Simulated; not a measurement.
Species: Os4+. Configuration: [Kr] 4d10 4f14 5s1 5p6 5d5 (not the ground configuration).

Method: Dirac Kohn-Sham, LDA (Slater exchange, Perdew-Wang correlation), spin-unpolarised, spherical densities, finite nucleus; open shells fill j = l - 1/2 first; Fermi nuclear charge, rms radius 5.4126 fm; computed with a radial shooting solver on a logarithmic mesh with Libxc functionals.

Energy parts (hartree):
total: -17261.9665
kinetic: 19578.0190
electron-nucleus: -43120.6473
Hartree: 6609.8173
exchange-correlation: -329.1556

Orbitals (lengths in bohr, moments of r in powers of bohr; r(90%) holds 90 % of the orbital's charge):
orbital  occ.  eigenvalue (hartree)  r(90%)  small-component weight
1s1/2       2             -2709.387  0.0324                8.25e-02
2s1/2       2             -473.1426   0.116                1.88e-02
2p1/2       2             -453.3427   0.102                1.89e-02
2p3/2       4             -397.1329   0.113                1.69e-02
3s1/2       2             -111.5008   0.285                6.21e-03
3p1/2       2             -102.5943   0.276                6.17e-03
3p3/2       4             -90.33940   0.297                5.61e-03
3d3/2       4             -75.31850   0.270                5.50e-03
3d5/2       6             -72.66129   0.276                5.34e-03
4s1/2       2             -24.96141   0.621                2.08e-03
4p1/2       2             -21.21941   0.634                1.99e-03
4p3/2       4             -18.33161   0.682                1.77e-03
4d3/2       4             -12.16652   0.722                1.57e-03
4d5/2       6             -11.63119   0.739                1.51e-03
5s1/2       1              -5.13818    1.42                5.05e-04
5p1/2       2              -3.95689    1.56                4.30e-04
4f5/2       6              -3.81197   0.893                1.13e-03
4f7/2       8              -3.70798   0.907                1.11e-03
5p3/2       4              -3.47723    1.69                3.71e-04
5d3/2       4              -1.86447    2.23                2.26e-04
5d5/2       1              -1.80974    2.28                2.15e-04
6s1/2       0              -1.53431    3.23                1.13e-04
6p1/2       0              -1.22983    3.66                9.16e-05
6p3/2       0              -1.14393    3.88                8.36e-05

The highest occupied level is 5d5/2 at -49.245 eV. Summed over all electrons, <r^2> = 33.38 bohr^2, which gives a Langevin (diamagnetic) susceptibility term of -26.4 x 10^-6 cm^3/mol. The electron density at the nucleus is 1.667e+06 e/bohr^3.

Time and hardware: the calculation behind this took 0.22 s on one thread (processor not recorded).
